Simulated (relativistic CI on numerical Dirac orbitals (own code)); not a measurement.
# Level scheme of Lv98+

Method of calculation: Dirac-Coulomb-Breit CI, orbitals from a KLI potential per configuration, a model potential for QED, unscaled Slater integrals (own radial code, finite nucleus).

Configuration list (outside the closed core [Ne]): 3s2 3p6, 3s2 3p5 3d, 3s 3p6 3d, 3s2 3p5 4s, 3s2 3p5 4p, 3s2 3p5 4d, 3s2 3p5 4f, 3s 3p6 4s, 3p6 3d2, 3p5 3d3, 3p5 3d2 4s, 3p5 3d2 4p, 3p5 3d2 4d, 3p5 3d2 4f. Double excitations out of closed p, d and f shells are left out; levels of such configurations are missing from the list, as are those of other unlisted configurations, and high levels can miss mixing partners.

```
No.  Configuration  Term  J   E (Ry)    %  Next component (%)  Landé g       jj configuration (%)
  1        3s2 3p6    1S  0    0.000  100                                            closed (100)
  2     3s2 3p5 3d   3P°  0   31.827  100                                     3p3/2^3 3d3/2 (100)
  3     3s2 3p5 3d   3P°  1   33.475   58              38 3D°    1.062        3p3/2^3 3d3/2 (100)
  4     3s2 3p5 3d   3F°  3   33.492   54              39 1F°    1.030        3p3/2^3 3d3/2 (100)
  5     3s2 3p5 3d   3D°  2   34.191   53              19 1D°    1.032        3p3/2^3 3d3/2 (100)
  6     3s2 3p5 3d   3F°  4   78.115  100                        1.215        3p3/2^3 3d5/2 (100)
  7     3s2 3p5 3d   1D°  2   78.966   47              42 3P°    1.176        3p3/2^3 3d5/2 (100)
  8     3s2 3p5 3d   3D°  3   80.352   71              27 1F°    1.204        3p3/2^3 3d5/2 (100)
  9     3s2 3p5 3d   1P°  1   84.167   60              27 3P°    1.036        3p3/2^3 3d5/2 (100)
 10     3s2 3p5 3d   3F°  2  297.508   74              20 1D°    0.725  3p1/2 3p3/2^4 3d3/2 (100)
 11     3s2 3p5 3d   3D°  1  302.863   49              35 1P°    0.802  3p1/2 3p3/2^4 3d3/2 (100)
 12      3s 3p6 3d    3D  1  329.277  100                        0.467             3s 3d3/2 (100)
 13      3s 3p6 3d    3D  2  330.337   63               37 1D    1.063             3s 3d3/2 (100)
 14     3s2 3p5 3d   3P°  2  343.578   47              36 3D°    1.258  3p1/2 3p3/2^4 3d5/2 (100)
 15     3s2 3p5 3d   3F°  3  344.171   44              34 1F°    1.073  3p1/2 3p3/2^4 3d5/2 (100)
 16      3s 3p6 3d    3D  3  374.801  100                        1.296             3s 3d5/2 (100)
 17      3s 3p6 3d    1D  2  376.918   63               37 3D    1.031             3s 3d5/2 (100)
 18     3s2 3p5 4s   3P°  2  444.349  100                        1.465           3p3/2^3 4s (100)
 19     3s2 3p5 4s   1P°  1  444.965   67              33 3P°    1.128           3p3/2^3 4s (100)
 20     3s2 3p5 4p    3P  1  456.493   50               30 3S    1.465        3p3/2^3 4p1/2 (100)
 21     3s2 3p5 4p    3D  2  456.669   50               33 1D    1.131        3p3/2^3 4p1/2 (100)
 22     3s2 3p5 4p    3D  3  559.649  100                        1.305        3p3/2^3 4p3/2 (100)
 23     3s2 3p5 4p    1P  1  559.654   56               37 3S    1.303        3p3/2^3 4p3/2 (100)
 24     3s2 3p5 4p    3P  2  560.476   67               33 1D    1.305        3p3/2^3 4p3/2 (100)
 25     3s2 3p5 4p    1S  0  563.452   65               35 3P                 3p3/2^3 4p3/2 (100)
 26     3s2 3p5 4d   3P°  0  574.466  100                                     3p3/2^3 4d3/2 (100)
 27     3s2 3p5 4d   3F°  3  575.064   53              40 1F°    1.037        3p3/2^3 4d3/2 (100)
 28     3s2 3p5 4d   3P°  1  575.079   56              39 3D°    1.056        3p3/2^3 4d3/2 (100)
 29     3s2 3p5 4d   3D°  2  575.627   54              19 1D°    1.041        3p3/2^3 4d3/2 (100)
 30     3s2 3p5 4d   3F°  4  593.455  100                        1.225        3p3/2^3 4d5/2 (100)
```

Energies count from the lowest computed level; ° marks odd parity. Filled j subshells are mostly left out of the jj labels.

The mean weight of the leading LS term, summed over parents, in these 30 levels is 70 %, and that of the leading jj configuration (from the same eigenvectors) 100 %, so jj coupling describes them better and the LS labels are nominal.

At this charge energies of transitions that change n are usually good to better than 1 %, and those within a shell (Δn = 0) to a few per cent.

LS names give the leading component of a level, which can be under half, so a name can repeat, a term be missing and a line seem to break the LS rules.

The run behind this needed 0.84 s (wall time) on one thread of Intel Xeon 6975P-C (Granite Rapids). The host was shared, so the time is rough.
